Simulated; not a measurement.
The numbers below are computed, except where a source is named.
The californium ion Cf92+, 6 electrons, occupied as [He] 2s2 2p2 (the NIST ground configuration).

Level of theory: scalar-relativistic Kohn-Sham, PBE, spin-unpolarised, spherical densities, point nucleus (a radial shooting solver on a logarithmic mesh with Libxc functionals).

Energy parts (eV):
| part | energy |
|---|---|
| total | -447498.14 |
| kinetic | 609160.86 |
| electron-nucleus | -1066970.82 |
| Hartree | 13950.30 |
| exchange-correlation | -3638.48 |

Orbitals (lengths in bohr, moments of r in powers of bohr; <r^-3> diverges for s and p1/2; r(90%) holds 90 % of the orbital's charge):
| orbital | occ. | eigenvalue (eV) | <r^4> | <r^-3> | r(90%) |
|---|---|---|---|---|---|
| 1s | 2 | -148155.4 | 1.360e-07 | - | 0.0230 |
| 2s | 2 | -36999.77 | 0.00001617 | - | 0.0790 |
| 2p | 2 | -32120.65 | 0.00001502 | 67480 | 0.0776 |

The highest occupied level is 2p at -32121 eV. For comparison, the ionisation energy in NIST's Atomic Spectra Database is 36500 eV (theoretical). In exact Kohn-Sham theory the highest level is minus the ionisation energy, but local and semilocal functionals leave it too shallow, through self-interaction and a potential that decays too fast; potentials with the right tail come closer. Summed over all electrons, <r^2> = 0.01205 bohr^2, which gives a Langevin (diamagnetic) susceptibility term of -0.00955 x 10^-6 cm^3/mol. The density falls to 0.001 e/bohr^3 at r = 0.22 bohr.

Beside tabulated values, note that spin-unpolarised runs miss the spin-polarisation part of the exchange energy of open shells, and scalar-relativistic runs lack spin-orbit coupling.

The calculation behind this took 0.04 s of wall time on one thread (processor not recorded).
